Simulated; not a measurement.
All-electron atom: the xenon ion Xe23+ in [Ar] 3d10 4s2 4p1 (the NIST ground configuration). Calculated with a radial shooting solver on a logarithmic mesh with Libxc functionals: scalar-relativistic Kohn-Sham, LDA (Slater exchange, Perdew-Wang correlation), spin-unpolarised, spherical densities, finite nucleus; Fermi nuclear charge, rms radius 4.7859 fm.

Radial electron density D(r) = 4 pi r^2 rho(r):

```
   r/bohr * D(r) (the largest magnitude, 89.8, reaches the edge; | marks zero)
 0.001511 |  *
 0.001936 |   *
 0.002481 |     *
 0.003179 |       *
 0.004042 |           *
 0.005179 |                *
 0.006637 |                      *
 0.008505 |                            *
  0.01081 |                                  *
  0.01385 |                                        *
  0.01775 |                                          *
  0.02257 |                                         *
  0.02892 |                                      *
  0.03706 |                                    *
   0.0475 |                                        *
  0.06038 |                                               *
  0.07737 |                                                      *
  0.09915 |                                                   *
   0.1271 |                                         *
   0.1615 |                                     *
    0.207 |                                          *
   0.2652 |                                           *
   0.3399 |                             *
   0.4321 |              *
   0.5537 |      *
   0.7096 |   *
    0.902 |*
    1.156 *
    1.481 *
    1.898 *
```

D(r) has 3 maxima, at r = 0.0186, 0.0825, 0.241 bohr, and minima at 0.0365, 0.159 bohr, inside which lie 1.99, 11.22 electrons.

Cost: the calculation behind this took 0.13 s of wall time on one thread (processor not recorded).
